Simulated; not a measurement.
Values are calculated unless marked as measured or tabulated.
All-electron atom: Bk92+ in [He] 2s2 2p1 (the NIST ground configuration). Level of theory: scalar-relativistic Kohn-Sham, r2SCAN, spin-unpolarised, spherical densities, finite nucleus; meta-GGA in the generalised Kohn-Sham scheme; Fermi nuclear charge, rms radius 5.82 fm (estimated from 0.836 A^(1/3) + 0.57 fm) (a radial shooting solver on a logarithmic mesh with Libxc functionals).

Normalised radial functions P(r) = r R(r), r in bohr:

r	2s	2p
0.0006368	1.0667	0.0249
0.0008769	1.3030	0.0413
0.001208	1.5719	0.0684
0.00165	1.8570	0.1116
0.002272	2.1522	0.1840
0.003129	2.4104	0.3015
0.004274	2.5620	0.4834
0.005886	2.5157	0.7728
0.008106	2.1354	1.2068
0.01107	1.3166	1.8024
0.01525	-0.0431	2.5879
0.021	-1.8020	3.4613
0.02869	-3.4890	4.1751
0.03951	-4.5081	4.4114
0.05441	-4.2400	3.8449
0.07434	-2.8722	2.6031
0.1024	-1.2654	1.2153
0.141	-0.3186	0.3431
0.1926	-0.0402	0.0514
0.2652	-0.0018	0.0029
0.3653	0.0000	0.0000

2s: eigenvalue -36462 eV, 1 radial node at r = 0.0151 bohr, <r> = 0.0513 bohr, 90 % of the charge inside 0.0800 bohr. 2p: eigenvalue -31876 eV, 0 radial nodes, <r> = 0.0480 bohr, 90 % of the charge inside 0.0781 bohr.

The calculation behind this took 0.03 s of wall time on one thread (processor not recorded).
